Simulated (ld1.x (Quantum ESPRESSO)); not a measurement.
**Transferability test, ultrasoft potential for As (Z = 33)**

* Element: arsenic (As)
* Generator: ld1.x (Quantum ESPRESSO) 7.5
* Type: ultrasoft
* Functional: PBEsol
* Relativity: scalar-relativistic
* Frozen core: [Ar]
* Valence charge: 15
* Reference configuration: 3d10 4s2 4p3
* Partial waves: 4s (bound): rcut 1.20, rcutus 1.65 bohr; 4s channel at -0.6 Ry: rcut 1.20, rcutus 1.65 bohr; 4p (bound): rcut 1.65, rcutus 1.80 bohr; 4p channel at 0.05 Ry: rcut 1.65, rcutus 1.80 bohr; 3d (bound): rcut 0.60, rcutus 0.70 bohr; 3d channel at -2.25 Ry: rcut 0.60, rcutus 0.70 bohr
* Local potential: all-electron potential smoothed inside 1.70 bohr (lloc = -1)
* Core correction: none
* Augmentation charge: built from norm-conserving waves at rcut, not smoothed further

Energies are relative to the spin-unpolarised reference configuration 3d10 4s2 4p3; without spin polarisation the order of configurations can differ from experiment.

```
valence configuration  charge  ΔE all-electron (eV)  error AE − PS (meV)
         3d10 4s2 4p2      +1                 9.158                 -2.1
         3d10 4s2 4p1      +2                27.099                 -8.4
         3d10 4s2 4p0      +3                54.822                  -19
         3d10 4s1 4p4       0                 9.425                 -1.6
       3d10 4s2 4p3.3    -0.3                -1.234                 +0.1
         3d10 4s1 4p0      +4               105.451                 +6.8
         3d10 4s1 4p3      +1                19.273                 -1.6
```

ld1.x printed “convergence not achieved” for 4 of the counted tests; their residual had stalled under 1e-8, short of the target of 1e-14.

The run behind this took 5.4 s on one thread (processor not recorded).
